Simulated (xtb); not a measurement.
C4H5NSi, SMILES N#CC1=CC[SiH2]1. All values are semi-empirical tight-binding results from xtb (GFN2-xTB unless named), good for trends rather than for accurate numbers. Geometry: GFN2-xTB. This is a generated structure with no PubChem entry under its InChIKey; it may be hypothetical.

Optimised geometry:

```xyz
11

N     -0.1801     2.9587     0.0000
C      0.0121     1.8245     0.0000
C      0.1732     0.4427     0.0000
C      1.2957    -0.2988     0.0000
C      0.8336    -1.7262     0.0000
Si    -0.9849    -1.0749     0.0000
H      2.3230     0.0337     0.0000
H      1.1714    -2.2797    -0.8760
H      1.1714    -2.2797     0.8760
H     -1.7517    -1.2950    -1.2215
H     -1.7517    -1.2950     1.2215
```
Charge 0, spin multiplicity 1.

```yaml
point_group_as_xtb_finds_it: Cs
orbital_gap: 3.50 eV
dipole_moment: 5.07 D
zero_point_energy: 45.5 kcal/mol
G − E(el) at 298.15 K (modified RRHO): 26.5 kcal/mol
static polarisability (D4 model): 73.4 bohr³
solvation energy, GFN2-xTB/ALPB(water): -6.0 kcal/mol
solvation energy, GFN2-xTB/ALPB(benzene): -6.0 kcal/mol
```

Computed atomic charges and the Wiberg bond orders between heavy atoms:
charges (e) N1 -0.26, C2 0.11, C3 -0.11, C4 -0.01, C5 -0.16, Si6 0.48, H7 0.03, H8 0.03, H9 0.03, H10 -0.06, H11 -0.06. Bond orders N1–C2 2.74, C2–C3 1.17, C3–C4 1.79, C4–C5 1.06, C3–Si6 0.83, C5–Si6 0.88.
